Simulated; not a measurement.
Reaction (ligand exchange at a B–N bond): `CN(C)B(Cl)Cl` + NH₃ → `NB(Cl)Cl` + dimethylamine

Calculated with an electronic-structure code (gas phase, PBE0-D4/def2-TZVP geometries, no zero-point term in ΔE). CCSD(T)/CBS is the MP2 limit (def2-TZVPP, def2-QZVPP) plus CCSD(T) − MP2 in def2-TZVPP, frozen cores. This one scheme is used for every species. Functionals use def2-TZVPP. Each species was taken in one conformer, which may not be the lowest.

CCSD(T)/CBS gives +17.1 kJ/mol.

Task: Another level gave +6.4 kJ/mol. Which?
A. PBE/def2-TZVPP
B. BLYP/def2-TZVPP
C. HF/def2-TZVPP
D. LDA (SPW92)/def2-TZVPP

Result: A. PBE 6.4, LDA (SPW92) 17.7, BLYP 0.5, HF/def2-TZVPP -8.5 kJ/mol.

Largest T1 diagnostic among the species: 0.011.

The D4 term adds +9.9 kJ/mol with B3LYP and +5.8 kJ/mol with PBE0; it sums over pairs of atoms, weighted by their polarisabilities, and B3LYP, whose exchange is more repulsive, gets the larger term. Leaving LDA and LC-ωPBE aside and taking each functional with its dispersion term where it has one, the values, not all of them listed here, spread over 5.6 kJ/mol, from B2PLYP to revPBE-D4. LDA lies +11.3 kJ/mol from PBE without D4. In def2-TZVPP, CCSD(T) changes the Hartree–Fock value by +24.5 kJ/mol (the triples alone add +4.2 kJ/mol) and MP2 changes it by +28.4 kJ/mol.

CCSD(T)/CBS has its own doubt, a few kJ/mol and more with outer-core shells, so smaller differences from it don't rank the levels.

B3LYP here is the variant with VWN-RPA as its local correlation; programs differ in this.

Wall times of runs on species here (4 to 12 atoms): revPBE-D4/def2-TZVPP single point (4 runs), 0.56 to 3.3 s each; PBE0-D4/def2-TZVPP single point (4 runs), 0.46 to 5.5 s each; MP2/def2-QZVPP single point (3 runs), 10 to 41 s each; PBE0-D4/def2-TZVP vibrational analysis (4 runs), 7.5 s to 4.8 min each. They ran on 2 to 4 threads of AMD EPYC 7R13 or Arm Neoverse V2 (where recorded). Some hosts were shared, and the program was a development build.
